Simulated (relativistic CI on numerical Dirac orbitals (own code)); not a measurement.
## Radial parameters of Mc⁷⁹⁺

Computed by Dirac-Coulomb-Breit CI, orbitals from a KLI potential per configuration, QED by a radiative potential, unscaled Slater integrals (own radial code, finite nucleus).

Slater integrals F^k, G^k are unscaled and averaged over j, outside the closed core [Ar] 3d10; ζ comes from projecting the Hamiltonian with its Breit term on Σ l·s of the shell.

- 4s²4p⁵4d: ζ(4p) = 5.8884e+06, F^2(4p,4d) = 441960, G^1(4p,4d) = 534780, G^3(4p,4d) = 342960, ζ(4d) = 606710 cm⁻¹; <r>(4p) = 0.2191, <r^2>(4p) = 0.05502, <r>(4d) = 0.2219, <r^2>(4d) = 0.05654 (bohr units).
- 4s²4p⁵4f: ζ(4p) = 5.8802e+06, F^2(4p,4f) = 459950, G^2(4p,4f) = 341860, G^4(4p,4f) = 256310, ζ(4f) = 139220 cm⁻¹; <r>(4p) = 0.2192, <r^2>(4p) = 0.05506, <r>(4f) = 0.2014, <r^2>(4f) = 0.04555 (bohr units).
- 4s4p⁶4d: G^2(4s,4d) = 442580, ζ(4d) = 608210 cm⁻¹; <r>(4s) = 0.2028, <r^2>(4s) = 0.04663, <r>(4d) = 0.2218, <r^2>(4d) = 0.05653 (bohr units).

Averages of the first 10 configurations, taken without configuration mixing, which lowers the lowest level and can move excited configurations by several eV; other configurations of the list can lie among them:

| Configuration | Parity | States | Average energy above the lowest level (eV) |
| --- | --- | --- | --- |
| 4s²4p⁶ | even | 1 | 0.2 |
| 4s²4p⁵4d | odd | 60 | 798.4 |
| 4s²4p⁵4f | even | 84 | 1271.4 |
| 4s4p⁶4d | even | 20 | 1777.2 |
| 4s4p⁶4f | odd | 28 | 2250.2 |
| 4s²4p⁵5s | odd | 12 | 2402.2 |
| 4p⁶4d² | even | 45 | 3563.7 |
| 4p⁵4d³ | odd | 720 | 4357.2 |
| 4p⁵4d²4f | even | 3780 | 4821.2 |
| 4p⁵4d²5s | odd | 540 | 5965.5 |

Timing: the run behind this took 0.93 s of wall time on one thread of Intel Xeon 6975P-C (Granite Rapids). The host was shared, so the time is rough.
